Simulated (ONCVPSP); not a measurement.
**Varying the ONCV potential for uranium**

Base potential:

```
Element                 : U
Generator               : ONCVPSP 4.0.1
Type                    : optimised norm-conserving Vanderbilt (ONCV)
Functional              : LDA (Perdew-Wang 92)
Relativity              : fully relativistic
Frozen core             : [Xe] 4f14 5d10
Valence charge          : 14
Reference configuration : 5f3 6s2 6p6 6d1 7s2
Partial waves           : 6s+7s: rc 2.30 bohr, ncon 5, nbas 10, qcut 4.5 1/bohr, 2 projectors; 6p: rc 2.85 bohr, ncon 3, nbas 7, qcut 4.6 1/bohr, 1 projector; 6d: rc 2.55 bohr, ncon 4, nbas 8, qcut 4.5 1/bohr, 2 projectors, debl 1.4 Ha; 5f: rc 1.65 bohr, ncon 3, nbas 7, qcut 11.6 1/bohr, 2 projectors, debl 1.5 Ha
Local potential         : polynomial inside 1.55 bohr (lpopt 5, dvloc0 6 Ha)
Core correction         : Teter function, fcfact 3, rcfact 1.2
```

Open shells are filled in proportion to 2j + 1.

All-electron outer shells of the reference configuration (LDA (PZ), scalar-relativistic, ld1.x):

| shell | level (eV) | outermost node (bohr) | outermost maximum (bohr) |
| --- | --- | --- | --- |
| 5d | -99.00 | 0.43 | 0.80 |
| 6s | -48.09 | 0.78 | 1.35 |
| 6p | -23.37 | 0.89 | 1.61 |
| 7s | -4.40 | 1.75 | 3.46 |
| 5f | -3.48 | 0.44 | 1.07 |
| 6d | -2.47 | 1.07 | 2.41 |

Cutoffs, loose and tight: the cutoffs (Ha) at which the residual kinetic energy of the hardest occupied pseudo-wave falls to 1 and 0.1 mHa per electron. They do not see the model core or the augmentation charge, which bear on the density cutoff. Test errors are all-electron minus pseudo excitation energies from the reference, over the configurations 5f3 6s2 6p6 6d1 7s1; 5f3 6s2 6p6 6d1 7s0; 5f3 6s2 6p6 6d0 7s0; 5f2 6s2 6p6 6d2 7s2. A dash means not determined; rows that change the core or the reference have their own tests. The largest error is taken over the tests solved by every variant that gives reliable tests at all: 5f2 6s2 6p6 6d2 7s2; 5f3 6s2 6p6 6d1 7s0; 5f3 6s2 6p6 6d1 7s1.

A true bound ghost makes a file unfit for plane-wave use even where its test errors are small: the radial tests pick states by their node count and pass the ghost by.

```csv
change,outcome,"cutoff, loose","cutoff, tight",bound ghosts,GHOST(+) flags above zero,largest test error (meV)
base,generated,45 Ha,51 Ha,none,none,+38
"all radii but the core radius scaled by about 0.81 (s 1.86, p 2.32, d 2.08, f 1.34 bohr); local potential polynomial inside 1.26 bohr (lpopt 5, dvloc0 6 Ha)",generated,51 Ha,82 Ha,"s, p3/2",none,+59
"all radii but the core radius scaled by about 1.08 (s 2.48, p 3.06, d 2.74, f 1.78 bohr); local potential polynomial inside 1.66 bohr (lpopt 5, dvloc0 6 Ha)",generated,42 Ha,48 Ha,none,none,+47
"all radii but the core radius scaled by about 1.18 (s 2.70, p 3.36, d 3.00, f 1.94 bohr); local potential polynomial inside 1.82 bohr (lpopt 5, dvloc0 6 Ha)",generated,38 Ha,43 Ha,none,none,+67
"all radii but the core radius scaled by about 1.31 (s 3.00, p 3.72, d 3.34, f 2.16 bohr); local potential polynomial inside 2.02 bohr (lpopt 5, dvloc0 6 Ha)",generated,33 Ha,38 Ha,none,none,+84
```

(1) What comes out with this change to the base: all radii but the core radius scaled by about 0.91 (s 2.08, p 2.58, d 2.32, f 1.50 bohr); local potential polynomial inside 1.40 bohr (lpopt 5, dvloc0 6 Ha)?

Results:

(1) outcome: generated; cutoff, loose: 47 Ha; cutoff, tight: 62 Ha; bound ghosts: none; GHOST(+) flags above zero: s; largest test error (meV): +35.

Reading the sweep of the scale of all radii but the core radius (base = 1) (base included, trends over the rows without a ghost): The loose cutoff falls from 47 Ha at 0.91 to 33 Ha at 1.31. A larger radius leaves more room for a smooth pseudo-wave, so fewer plane waves are needed; a smaller one forces it to follow the all-electron wave where it bends sharply. Bound ghosts are found at 0.81.

Time and hardware: 6 timed runs behind this took 9.7 to 12 s of wall time each (median 10 s), on one thread (processor not recorded).
